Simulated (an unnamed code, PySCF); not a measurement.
System: N$_{2}$O$_{2}$ (charge 0, singlet). 
Coordinates optimised at B3LYP-D3(BJ)/def2-TZVP (unnamed code):
```
N
O 1 1.1464
N 1 1.9797 2 101.09
O 3 1.1464 1 101.09 2 0.00
```

Total electronic energies in hartree. Valence correlation only, unless marked. No spin-orbit coupling. No relativistic terms. FCI takes restricted orbitals. Basis-set limits of correlation are two-point, X^-3; Hartree-Fock from the larger set. The bracket is a focal-point correction in the basis named.

The Hartree-Fock reference is unstable (checked in the largest basis), which strains HF and MP2. 

```
level                                                     program  energy (Eh)
-------------------------------------------------  --------------  -----------
HF/cc-pVTZ                                                unnamed   -258.50208
BLYP-D4/def2-TZVPD                                unnamed + dftd4   -259.89539
PW6B95-D4/def2-TZVPD                                PySCF + dftd4   -260.18193
LC-wPBE-D3(BJ)/def2-TZVPD                         unnamed + dftd3   -259.71511
B2PLYP-D4/def2-TZVPD                              unnamed + dftd4   -259.73057
B2PLYP/def2-TZVPD                                         unnamed   -259.72934
MP2/aug-cc-pVDZ                                           unnamed   -259.21329
MP2/cc-pVDZ                                               unnamed   -259.15691
SCS-MP2/aug-cc-pVTZ                                       unnamed   -259.39329
CCSD/cc-pVTZ                                              unnamed   -259.37809
CCSD(T)/cc-pVTZ                                           unnamed   -259.43146
CCSD(T)/cc-pVQZ                                           unnamed   -259.50864
FCI/STO-3G                                                unnamed   -255.30176
RI-MP2/CBS(cc-pVTZ,cc-pVQZ)+[CCSD(T)-MP2]/cc-pVDZ         unnamed    -259.5552
CCSD(T)/CBS(cc-pVTZ,cc-pVQZ)                              unnamed    -259.5509
```

Totals of different functionals don't rank their quality; only differences between species are comparable.
